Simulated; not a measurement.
Rg, configuration [Rn] 5f14 6d10 7s1 (a chosen configuration; the ground configuration is not known).

Method: Dirac Kohn-Sham, BLYP, spin-unpolarised, spherical densities, finite nucleus; Fermi nuclear charge, rms radius 6.05 fm (estimated from 0.836 A^(1/3) + 0.57 fm); computed with a radial shooting solver on a logarithmic mesh with Libxc functionals.

Energy parts (eV):
part                       energy
total                 -1257142.91
kinetic                1775885.55
electron-nucleus      -3464483.94
Hartree                 450289.08
exchange-correlation    -18833.61

Orbitals (lengths in bohr, moments of r in powers of bohr):
orbital	occ.	eigenvalue (eV)	<r^4>	small-component weight
1s1/2	2	-186725.0	6.626e-08	2.01e-01
2s1/2	2	-37757.99	7.992e-06	4.95e-02
2p1/2	2	-36798.91	4.172e-06	5.02e-02
2p3/2	4	-26497.87	0.00001222	3.81e-02
3s1/2	2	-10080.10	0.0002878	1.74e-02
3p1/2	2	-9604.918	0.0002319	1.75e-02
3p3/2	4	-7120.762	0.0005027	1.39e-02
3d3/2	4	-6367.925	0.0003029	1.38e-02
3d5/2	6	-5938.363	0.0003688	1.30e-02
4s1/2	2	-2855.256	0.005421	6.76e-03
4p1/2	2	-2622.165	0.005220	6.69e-03
4p3/2	4	-1917.530	0.01016	5.30e-03
4d3/2	4	-1552.691	0.009655	5.07e-03
4d5/2	6	-1437.735	0.01134	4.78e-03
4f5/2	6	-958.5729	0.009367	4.43e-03
4f7/2	8	-924.8975	0.01009	4.31e-03
5s1/2	2	-726.9141	0.07941	2.54e-03
5p1/2	2	-623.1295	0.08688	2.44e-03
5p3/2	4	-423.0984	0.1687	1.87e-03
5d3/2	4	-271.4244	0.2265	1.63e-03
5d5/2	6	-242.9532	0.2691	1.52e-03
5f5/2	6	-65.3197	0.6326	1.08e-03
5f7/2	8	-59.4943	0.7029	1.04e-03
6s1/2	2	-124.6790	1.451	7.35e-04
6p1/2	2	-88.0254	1.980	6.40e-04
6p3/2	4	-48.0442	4.797	4.22e-04
6d3/2	4	-8.0502	25.36	2.18e-04
6d5/2	6	-5.3293	42.06	1.80e-04
7s1/2	1	-8.3217	95.12	9.39e-05

The highest occupied level is 6d5/2 at -5.329 eV. The density falls to 0.001 e/bohr^3 at r = 4.40 bohr.

Run time: the calculation behind this took 0.23 s of wall time on one thread (processor not recorded).
